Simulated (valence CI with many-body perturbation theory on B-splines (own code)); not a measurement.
Energy levels of Db XXIII

Calculated by relativistic CI+MBPT: five valence electrons over a frozen Dirac-Fock core [Xe] 4f14 5d10, a basis of 7 s, 7 p, 7 d, 7 f, 4 g, 2 h functions for each j, with the one-electron correlation potential Σ1, the two-electron term Σ2, the three-electron term Σ3, Breit, model QED; selected CI, second order for the rest, scaled by the run's own slope (own B-spline code, finite nucleus).

No measured spectrum was set against this ion. As an estimate, terms of the open shell hold to a few per cent of their energy, and close levels can change places; configurations with another count of f electrons can be misplaced by thousands of cm⁻¹. Core correlation moves these levels by up to 13000 cm⁻¹, and in measured spectra 5 to 20 % of such shifts remained as error; rates that hang on mixing are uncertain with them. Among the levels kept, up to 390 cm⁻¹ of a level comes from second order outside the variational space, and about a tenth of that is noise between levels of different J, which matters for small intervals. The start configuration was taken from a lighter ion of the sequence.

Levels 1 to 45 of 50, with energies above the lowest level, (5f5/2^3 6s^2) J=9/2. "Leading %" is the weight of the configuration and term that name the level; weights of strongly mixed levels are sums over their largest components and can fall short. In the jj column 3d3/2^4 stands for four electrons in 3d with j = 3/2.

| No. | Configuration | Term | J | E (cm⁻¹) | Leading % | g | Leading jj | Second component |
| --- | --- | --- | --- | --- | --- | --- | --- | --- |
| 1 | 5f³6s² | ⁴I° | 9/2 | 0.0 | 66 | 0.796 | 5f5/2^3 6s^2 (93 %) | 27 % 5f³6s² ²H° |
| 2 | 5f³6s² | ⁴F° | 3/2 | 20991 | 39 | 0.772 | 5f5/2^3 6s^2 (93 %) | 39 % 5f³6s² ²D° |
| 3 | 5f³6s² | ⁴I° | 11/2 | 33441 | 89 | 0.976 | 5f5/2^2 5f7/2 6s^2 (97 %) | 9 % 5f³6s² ²H° |
| 4 | 5f³6s² | ⁴G° | 5/2 | 34748 | 49 | 0.779 | 5f5/2^3 6s^2 (88 %) | 27 % 5f³6s² ²F° |
| 5 | 5f³6s² | ²G° | 9/2 | 46430 | 35 | 1.007 | 5f5/2^2 5f7/2 6s^2 (93 %) | 24 % 5f³6s² ⁴I° |
| 6 | 5f³6s² | ⁴I° | 13/2 | 51671 | 54 | 1.036 | 5f5/2^2 5f7/2 6s^2 (80 %) | 38 % 5f³6s² ²K° |
| 7 | 5f³6s² | ⁴S° | 3/2 | 52935 | 42 | 1.344 | 5f5/2^2 5f7/2 6s^2 (96 %) | 28 % 5f³6s² ⁴F° |
| 8 | 5f³6s² | ⁴F° | 5/2 | 52937 | 65 | 0.975 | 5f5/2^2 5f7/2 6s^2 (96 %) | 17 % 5f³6s² ⁴G° |
| 9 | 5f³6s² | ²G° | 7/2 | 55149 | 50 | 1.006 | 5f5/2^2 5f7/2 6s^2 (97 %) | 27 % 5f³6s² ⁴F° |
| 10 | 5f³6s² | ⁴G° | 7/2 | 63088 | 61 | 1.067 | 5f5/2^2 5f7/2 6s^2 (92 %) | 25 % 5f³6s² ⁴F° |
| 11 | 5f³6s² | ²K° | 15/2 | 63347 | 43 | 1.062 | 5f5/2^2 5f7/2 6s^2 (82 %) | 30 % 5f³6s² ²L° |
| 12 | 5f³6s² | ⁴D° | 3/2 | 71132 | 43 | 1.061 | 5f5/2^2 5f7/2 6s^2 (88 %) | 32 % 5f³6s² ²D° |
| 13 | 5f³6s² | ⁴D° | 1/2 | 71138 | 58 | 0.271 | 5f5/2^2 5f7/2 6s^2 (97 %) | 41 % 5f³6s² ²P° |
| 14 | 5f³6s² | ⁴D° | 5/2 | 71323 | 40 | 1.131 | 5f5/2^2 5f7/2 6s^2 (92 %) | 34 % 5f³6s² ²D° |
| 15 | 5f³6s² | ²H° | 11/2 | 71732 | 41 | 1.061 | 5f5/2^2 5f7/2 6s^2 (89 %) | 36 % 5f³6s² ²I° |
| 16 | 5f³6s² | ⁴F° | 9/2 | 76326 | 28 | 1.127 | 5f5/2^2 5f7/2 6s^2 (66 %) | 26 % 5f³6s² ²H° |
| 17 | 5f³6s² | ²K° | 13/2 | 79122 | 49 | 1.017 | 5f5/2 5f7/2^2 6s^2 (82 %) | 45 % 5f³6s² ⁴I° |
| 18 | 5f³6s² | ²H° | 9/2 | 89140 | 38 | 1.074 | 5f5/2 5f7/2^2 6s^2 (91 %) | 31 % 5f³6s² ⁴G° |
| 19 | 5f³6s² | ⁴I° | 15/2 | 91471 | 50 | 1.071 | 5f5/2 5f7/2^2 6s^2 (67 %) | 49 % 5f³6s² ²L° |
| 20 | 5f³6s² | ²G° | 7/2 | 91512 | 44 | 1.059 | 5f5/2 5f7/2^2 6s^2 (95 %) | 44 % 5f³6s² ⁴F° |
| 21 | 5f³6s² | ²H° | 11/2 | 93748 | 69 | 1.075 | 5f5/2 5f7/2^2 6s^2 (85 %) | 12 % 5f³6s² ²I° |
| 22 | 5f³6s² | ⁴S° | 3/2 | 94955 | 32 | 1.251 | 5f5/2 5f7/2^2 6s^2 (92 %) | 32 % 5f³6s² ²D° |
| 23 | 5f³6s² | ²D° | 5/2 | 101910 | 71 | 1.182 | 5f5/2 5f7/2^2 6s^2 (95 %) | 17 % 5f³6s² ⁴F° |
| 24 | 5f³6s² | ²H° | 9/2 | 104370 | 51 | 1.054 | 5f5/2 5f7/2^2 6s^2 (81 %) | 25 % 5f³6s² ⁴G° |
| 25 | 5f³6s² | ⁴D° | 7/2 | 104380 | 75 | 1.335 | 5f5/2 5f7/2^2 6s^2 (49 %) | 13 % 5f³6s² ²F° |
| 26 | 5f³6s² | ²P° | 1/2 | 106890 | 58 | 0.388 | 5f5/2 5f7/2^2 6s^2 (97 %) | 40 % 5f³6s² ⁴D° |
| 27 | 5f³6s² | ⁴G° | 11/2 | 107280 | 43 | 1.114 | 5f5/2 5f7/2^2 6s^2 (91 %) | 32 % 5f³6s² ²I° |
| 28 | 5f⁴6s | ⁶I | 7/2 | 107730 | 64 | 0.544 | 5f5/2^4 6s (77 %) | 28 % 5f⁴6s ⁴H |
| 29 | 5f³6s² | ²I° | 13/2 | 111100 | 87 | 1.058 | 5f5/2 5f7/2^2 6s^2 (97 %) | 12 % 5f³6s² ²K° |
| 30 | 5f³6s² | ²D° | 3/2 | 113290 | 46 | 1.012 | 5f5/2 5f7/2^2 6s^2 (93 %) | 36 % 5f³6s² ⁴D° |
| 31 | 5f³6s² | ²L° | 17/2 | 114450 | 99 | 1.057 | 5f5/2 5f7/2^2 6s^2 (99 %) |  |
| 32 | 5f³6s² | ²F° | 5/2 | 118490 | 50 | 1.002 | 5f5/2 5f7/2^2 6s^2 (95 %) | 31 % 5f³6s² ⁴D° |
| 33 | 5f⁴6s | ⁶I | 9/2 | 118700 | 50 | 0.898 | 5f5/2^4 6s (66 %) | 22 % 5f⁴6s ⁴H |
| 34 | 5f³6s² | ²K° | 15/2 | 127920 | 56 | 1.069 | 5f7/2^3 6s^2 (82 %) | 23 % 5f³6s² ⁴I° |
| 35 | 5f³6s² | ²G° | 9/2 | 128120 | 68 | 1.125 | 5f7/2^3 6s^2 (54 %) | 14 % 5f³6s² ⁴F° |
| 36 | 5f⁴6s | ⁴F | 3/2 | 129920 | 37 | 0.585 | 5f5/2^4 6s (87 %) | 21 % 5f⁴6s ⁶G |
| 37 | 5f³6s² | ²G° | 7/2 | 132180 | 49 | 1.034 | 5f5/2 5f7/2^2 6s^2 (51 %) | 38 % 5f³6s² ²F° |
| 38 | 5f⁴6s | ⁴F | 5/2 | 133620 | 22 | 1.188 | 5f5/2^4 6s (83 %) | 19 % 5f⁴6s ⁶F |
| 39 | 5f³6s² | ²F° | 7/2 | 137510 | 60 | 1.087 | 5f5/2 5f7/2^2 6s^2 (82 %) | 27 % 5f³6s² ²G° |
| 40 | 5f⁴6s | ⁶I | 11/2 | 139300 | 74 | 1.038 | 5f5/2^3 5f7/2 6s (79 %) | 13 % 5f⁴6s ⁴H |
| 41 | 5f³6s² | ²G° | 9/2 | 140770 | 64 | 1.076 | 5f5/2 5f7/2^2 6s^2 (52 %) | 26 % 5f³6s² ²H° |
| 42 | 5f³6s² | ²D° | 3/2 | 143660 | 47 | 1.083 | 5f7/2^3 6s^2 (95 %) | 35 % 5f³6s² ²P° |
| 43 | 5f³6s² | ²H° | 11/2 | 143770 | 54 | 1.106 | 5f7/2^3 6s^2 (89 %) | 26 % 5f³6s² ⁴G° |
| 44 | 5f⁴6s | ⁶I | 9/2 | 145410 | 35 | 0.968 | 5f5/2^3 5f7/2 6s (59 %) | 15 % 5f⁴6s ²H |
| 45 | 5f⁴6s | ⁶F | 1/2 | 147770 | 73 | -0.455 | 5f5/2^3 5f7/2 6s (92 %) | 24 % 5f⁴6s ⁴D |

Where two levels of one J and parity lie close, their mixing, g and order are uncertain.

The ionisation energy to 5f²6s² ³H4 of the next ion comes out as 513.39 eV. All 50 levels together are meant to be complete up to 156980 cm⁻¹.

Time and hardware: the run behind this needed 24 min of wall time on one thread of Intel Xeon at 2.3 GHz. The host was shared, so the time is rough.
